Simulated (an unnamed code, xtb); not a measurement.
One start relaxed at several levels (xtb for GFN2-xTB, else the unnamed code in def2-TZVP with def2 ECPs; the unnamed code runs restricted): Ta(O)F3 (intended: SMILES [O]=[Ta]([F])([F])[F]), all coordinates scaled by 0.88.

```xyz
5

Ta    -0.0119    -0.0011    -0.0168
O     -0.8567     0.0476    -1.2514
F      1.0651     1.2028    -0.0602
F      0.7616    -1.4163     0.0497
F     -0.9580     0.1670     1.2788
```
Charge 0, spin multiplicity 1.

Bonds are judged by distance (1.2 times the sum of covalent radii, 1.32 for bridging hydrogen, 1.5 where pieces are held stiffly; atoms across a flat four-ring of two O, N, S or halogen bridges, and doubly bridged s-block atoms, are not joined).

```csv
level,first stationary point,lowering from it (kcal/mol),final structure,point group,F–Ta bonds (Å),O–Ta bonds (Å),lowest mode (cm⁻¹),"rough cost (core-s, shared machine)"
GFN2-xTB,minimum,0.0,same bonds,C3v,1.837,1.701,135,-
PBE-D3(BJ),minimum,0.0,same bonds,C3v,?,?,?,100
```

Task: Estimate the withheld PBE-D3(BJ) entries.

Result: 
- PBE-D3(BJ), F–Ta bonds (Å): 1.883
- PBE-D3(BJ), O–Ta bonds (Å): 1.727
- PBE-D3(BJ), lowest mode (cm⁻¹): 166

Spin–orbit coupling is left out, which matters for heavy atoms.
